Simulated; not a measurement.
The gadolinium ion Gd24+, configuration [Kr] 4d2 4f2 (not the ground configuration). Calculated with a radial shooting solver on a logarithmic mesh with Libxc functionals: Dirac Kohn-Sham, LDA (Slater exchange, Perdew-Wang correlation), spin-unpolarised, spherical densities, finite nucleus; open shells fill j = l - 1/2 first; Fermi nuclear charge, rms radius 5.1569 fm.

X-ray form factor f0, the Fourier transform of the density (f0(0) = 40):

sin(theta)/lambda (1/angstrom)  f0 (electrons)
0.05                                    39.908
0.1                                     39.633
0.15                                    39.182
0.2                                     38.567
0.25                                    37.803
0.3                                     36.907
0.4                                     34.801
0.5                                     32.425
0.6                                     29.947
0.8                                     25.232
1                                       21.350
1.25                                    17.798
1.5                                     15.247
2                                       11.399

Run time: the run behind this needed 0.1 s on one thread (processor not recorded).
